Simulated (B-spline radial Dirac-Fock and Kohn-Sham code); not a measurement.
## Core and valence levels of Cm¹⁶⁺

System: Cm¹⁶⁺, configuration [Xe] 4f14 5d10 6s2; nuclear rms radius 5.8153 fm (A = 247).

Input file task.json (cfg lists n, l and occupation; rrms is the nuclear radius in fm):

```json
{"items": [{
  "Z": 96,
  "q": 16,
  "cfg": [[1, 0, 2], [2, 0, 2], [2, 1, 6], [3, 0, 2], [3, 1, 6], [3, 2, 10], [4, 0, 2], [4, 1, 6], [4, 2, 10], [4, 3, 14], [5, 0, 2], [5, 1, 6], [5, 2, 10], [6, 0, 2]],
  "A": 247,
  "rrms": 5.8153,
  "do": ["binding"]
}]}
```

Launch: `python xray_run.py task.json out`

These are calculated numbers from a radial B-spline solver; the model is relaxed Dirac-Fock hole states (ΔSCF) with Breit and QED corrections and a finite nucleus. The model has no electron correlation. Energies are counted from the vacuum level.

All terms are in eV, carry their sign (relaxation lowers the binding energy) and add up to the binding energy; ⟨r⟩ is the mean radius of the orbital in the initial state.

| subshell | −ε (Koopmans) | relaxation | Gaunt | retardation | self-energy | vacuum polarisation | binding energy | ⟨r⟩ (bohr) |
| --- | --- | --- | --- | --- | --- | --- | --- | --- |
| 1s | 129511.8 | -100.81 | -617.44 | 60.00 | -406.74 | 108.30 | 128555.1 | 0.013 |
| 2s | 25036.7 | -57.16 | -76.90 | 6.09 | -68.48 | 17.71 | 24857.9 | 0.053 |
| 2p1/2 | 24163.3 | -63.34 | -129.18 | 11.91 | -7.46 | 2.43 | 23977.7 | 0.043 |
| 2p3/2 | 19419.3 | -56.35 | -80.01 | 19.53 | -6.34 | -0.52 | 19295.7 | 0.053 |
| 3s | 6727.9 | -29.32 | -15.56 | 1.26 | -16.09 | 4.17 | 6672.3 | 0.138 |
| 3p1/2 | 6330.0 | -31.04 | -25.97 | 1.93 | -2.16 | 0.63 | 6273.4 | 0.129 |
| 3p3/2 | 5213.9 | -27.26 | -15.60 | 4.01 | -1.69 | -0.17 | 5173.2 | 0.148 |
| 3d3/2 | 4594.3 | -31.09 | -11.58 | 1.15 | 1.01 | -0.19 | 4553.6 | 0.128 |
| 3d5/2 | 4375.1 | -29.87 | -8.17 | 1.26 | 0.46 | -0.17 | 4338.6 | 0.133 |
| 4s | 2031.0 | -10.61 | -3.72 | 0.31 | -4.34 | 1.14 | 2013.7 | 0.298 |
| 4p1/2 | 1847.8 | -10.84 | -6.28 | 0.45 | -0.48 | 0.16 | 1830.8 | 0.296 |
| 4p3/2 | 1546.1 | -9.01 | -3.42 | 0.99 | -0.37 | -0.06 | 1534.3 | 0.332 |
| 4d3/2 | 1256.4 | -9.37 | -2.03 | 0.18 | 0.32 | -0.06 | 1245.4 | 0.327 |
| 4d5/2 | 1201.3 | -8.85 | -1.20 | 0.21 | 0.19 | -0.06 | 1191.6 | 0.338 |
| 4f5/2 | 818.8 | -9.83 | -0.05 | -0.09 | 0.30 | -0.05 | 809.1 | 0.323 |
| 4f7/2 | 804.2 | -9.55 | 0.33 | -0.08 | 0.24 | -0.05 | 795.0 | 0.328 |
| 5s | 703.1 | -2.21 | -0.93 | 0.08 | -1.13 | 0.30 | 699.2 | 0.609 |
| 5p1/2 | 625.6 | -2.13 | -1.51 | 0.10 | -0.09 | 0.03 | 622.0 | 0.629 |
| 5p3/2 | 547.7 | -1.62 | -0.78 | 0.25 | -0.06 | -0.02 | 545.4 | 0.697 |
| 5d3/2 | 428.3 | -1.43 | -0.35 | 0.03 | 0.11 | -0.02 | 426.6 | 0.749 |
| 5d5/2 | 415.7 | -1.29 | -0.18 | 0.04 | 0.07 | -0.02 | 414.4 | 0.771 |
| 6s | 312.0 | -0.31 | -0.29 | 0.02 | -0.36 | 0.10 | 311.2 | 1.152 |

For the deepest level, K (1s), the Breit terms make up -0.434 % of the binding energy, QED -0.232 % and orbital relaxation -0.078 %.

Going to the tabulated ground configuration of the next ion removes an electron from P1 (6s), computed at 311.2 eV. NIST lists 311 ± 3 eV as the ionisation energy of this species (theoretical), -0.17 eV from the computed value, within the stated uncertainty.
